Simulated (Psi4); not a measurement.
Nuclear repulsion and electron count by hand

System: CH$_{3}$ (SMILES [CH3]), doublet, geometry from GFN2-xTB. Level: B3LYP/def2-SVP (Psi4). Sums are taken with unrounded values, so a last digit can differ.

Coordinates (Å):

```
atom         x         y         z
----  --------  --------  --------
C1     0.00000   0.00000   0.00000
H2     1.04564  -0.21448   0.00101
H3    -0.70857  -0.79831  -0.00288
H4    -0.33708   1.01279   0.00187
```

### Question
Work out the nuclear repulsion energy and the numbers of alpha and beta electrons.

### Answer
In atomic units each pair adds Z_i Z_j / r_ij, with r in bohr (1 bohr = 0.529177 Å).
| pair | r (Å) | r (bohr) | Z_i Z_j | term (Eh) |
|---|---|---|---|---|
| C1-H2 | 1.0674 | 2.0171 | 6 | 2.9745 |
| C1-H3 | 1.0674 | 2.0171 | 6 | 2.9745 |
| C1-H4 | 1.0674 | 2.0171 | 6 | 2.9745 |
| H2-H3 | 1.8488 | 3.4938 | 1 | 0.2862 |
| H2-H4 | 1.8488 | 3.4938 | 1 | 0.2862 |
| H3-H4 | 1.8488 | 3.4938 | 1 | 0.2862 |
The sum is 9.7823 Eh; Psi4 gives 9.7823 Eh. The atomic numbers add up to 9, so at charge +0 there are 9 electrons; multiplicity 2 means 1 unpaired, so 5 alpha and 4 beta.
